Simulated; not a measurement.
Input (BHLYP/def2-TZVPD):

Input:
```yaml
crystal:
  periodic: [false, false, false]
  atoms:
    - {symbol: Zr, position_ang: [0.02008603, 0.00278907, -0.00841683]}
    - {symbol: H, position_ang: [0.47326178, -0.55954638, 1.70764292]}
    - {symbol: H, position_ang: [-0.64044715, 1.73401202, -0.19011303]}
    - {symbol: H, position_ang: [-0.63625573, -1.28602851, -1.18085669]}
basis:
  gaussian:
    orbitals: def2-TZVPD
hamiltonian:
  xc: {name: BHLYP}
magnetization: {spin_polarized: true, initial_magnetization: 1}
output: {forces: true}
```

Output:

```
Functional definition: BHLYP
integrals: 0.01 GiB planned
587 factors; their error is unknown
mean field: 0.19 GiB planned
mean field evaluation 1: about -1322.8733 eV, gradient 9.8e0 eV
mean field evaluation 2: about -1323.4537 eV, gradient 6.7e0 eV
mean field evaluation 4: about -1323.7171 eV, gradient 3.0e-1 eV
mean field evaluation 8: about -1323.7584 eV, gradient 1.3e-1 eV
mean field evaluation 16: about -1323.7586 eV, gradient 1.2e-3 eV
mean field evaluation 32: about -1323.7534 eV, gradient 6.4e-1 eV
mean field -1323.75860635 eV, -48.6472315075 hartree, gradient 1.9e-5 eV, S^2 0.752515; 3 other end points of the search recorded, 0 dependent functions left out
the calculation of the forces begins
reference -1323.75877899 eV, -48.6472378519 hartree; 8, 7 occupied and 59, 60 virtual orbitals, 587 factors
Total energy: -1323.75877899 eV, -48.6472378519 hartree
Atom 0 at     0.020086     0.002789    -0.008417 Å, force    -0.051390    -0.007137     0.021534 eV/Å
Atom 1 at     0.473262    -0.559546     1.707643 Å, force     0.016505     0.002820    -0.008519 eV/Å
Atom 2 at    -0.640447     1.734012    -0.190113 Å, force     0.017443     0.000889    -0.006921 eV/Å
Atom 3 at    -0.636256    -1.286029    -1.180857 Å, force     0.017442     0.003427    -0.006094 eV/Å
Dipole moment:     0.276953     0.038456    -0.116055 e Å
```

The spin state was set by rule; other spins were not relaxed.
